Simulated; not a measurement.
Isolated molecules relaxed with PBE0-D4/def2-TZVP; ΔE leaves out vibrations. CCSD(T)/CBS adds triple-zeta CCSD(T) − MP2 to the extrapolated MP2 energy (def2 sets, frozen cores). Functionals use def2-TZVPP. B3LYP here is the variant with VWN-RPA as its local correlation; programs differ in this. For Ge outer-core shells are correlated without core-valence functions, which leaves a few kJ/mol of doubt a bond. Scalar relativity is left out up to krypton. One conformer a species, not always the lowest.

`C[SiH2]N(C)C` + `[OH][GeH2][S]S` → `CN(C)[SiH2]S` + `C[S][GeH2][OH]`  (redistribution)

```json
{"level": "PBE-D4", "ΔE (kJ/mol)": "-47.9", "difference from CCSD(T)/CBS": "6.0"}
{"level": "r2SCAN-D4", "ΔE (kJ/mol)": "-51.0", "difference from CCSD(T)/CBS": "2.9"}
{"level": "PBE0-D4", "ΔE (kJ/mol)": "-51.3", "difference from CCSD(T)/CBS": "2.6"}
{"level": "B3LYP-D4", "ΔE (kJ/mol)": "-48.4", "difference from CCSD(T)/CBS": "5.5"}
{"level": "ωB97X-V", "ΔE (kJ/mol)": "-53.2", "difference from CCSD(T)/CBS": "0.7"}
{"level": "ωB97M-V", "ΔE (kJ/mol)": "-50.0", "difference from CCSD(T)/CBS": "3.9"}
{"level": "B2PLYP", "ΔE (kJ/mol)": "-53.2", "difference from CCSD(T)/CBS": "0.7"}
{"level": "PBE", "ΔE (kJ/mol)": "-48.9", "difference from CCSD(T)/CBS": "5.0"}
{"level": "r2SCAN", "ΔE (kJ/mol)": "-51.0", "difference from CCSD(T)/CBS": "2.9"}
{"level": "PBE0", "ΔE (kJ/mol)": "-52.0", "difference from CCSD(T)/CBS": "1.9"}
{"level": "B3LYP", "ΔE (kJ/mol)": "-50.1", "difference from CCSD(T)/CBS": "3.8"}
{"level": "HF/def2-TZVPP", "ΔE (kJ/mol)": "-59.5", "difference from CCSD(T)/CBS": "-5.6"}
{"level": "MP2/def2-TZVPP", "ΔE (kJ/mol)": "-58.9", "difference from CCSD(T)/CBS": "-5.0"}
{"level": "SCS-MP2/def2-TZVPP", "ΔE (kJ/mol)": "-57.8", "difference from CCSD(T)/CBS": "-3.9"}
{"level": "CCSD/def2-TZVPP", "ΔE (kJ/mol)": "-56.3", "difference from CCSD(T)/CBS": "-2.4"}
{"level": "CCSD(T)/def2-TZVPP", "ΔE (kJ/mol)": "-55.9", "difference from CCSD(T)/CBS": "-2.0"}
{"level": "HF/def2-QZVPP", "ΔE (kJ/mol)": "-59.1", "difference from CCSD(T)/CBS": "-5.2"}
{"level": "MP2/def2-QZVPP", "ΔE (kJ/mol)": "-57.6", "difference from CCSD(T)/CBS": "-3.7"}
{"level": "SCS-MP2/def2-QZVPP", "ΔE (kJ/mol)": "-57.0", "difference from CCSD(T)/CBS": "-3.1"}
{"level": "HF/CBS(def2)", "ΔE (kJ/mol)": "-59.0", "difference from CCSD(T)/CBS": "-5.1"}
{"level": "MP2/CBS(def2)", "ΔE (kJ/mol)": "-56.9", "difference from CCSD(T)/CBS": "-3.0"}
{"level": "CCSD/CBS(def2)", "ΔE (kJ/mol)": "-54.3", "difference from CCSD(T)/CBS": "-0.4"}
{"level": "CCSD(T)/CBS", "ΔE (kJ/mol)": "-53.9", "difference from CCSD(T)/CBS": "0"}
```

Largest T1 diagnostic among the species: 0.012.

From PBE to PBE0 (25 % exact exchange), in def2-TZVPP and without D4, ΔE moves by −3.1 kJ/mol.

CCSD(T)/CBS has its own doubt, a few kJ/mol and more with outer-core shells, so smaller differences from it don't rank the levels.

Wall times of runs on species here (8 to 16 atoms): PBE0-D4/def2-TZVPP single point (4 runs), 2.1 to 5.5 s each on 2 to 4 threads, plus one NVIDIA H100 GPU for one of the runs; r2SCAN-D4/def2-TZVPP single point (4 runs), 3.4 to 8.5 s each on 2 to 4 threads, plus one NVIDIA H100 GPU for one of the runs; MP2/def2-QZVPP single point (4 runs), 5.5 to 40 s each on 2 to 4 threads, plus one NVIDIA H100 GPU for one of the runs; CCSD(T)/def2-TZVPP single point (4 runs), 4.5 s to 14 min each on 2 to 4 threads, plus one NVIDIA H100 GPU for one of the runs. They ran on various AMD EPYC and Arm Neoverse processors (where recorded). Some hosts and some GPUs were shared, so the times are rough. The program was a development build.
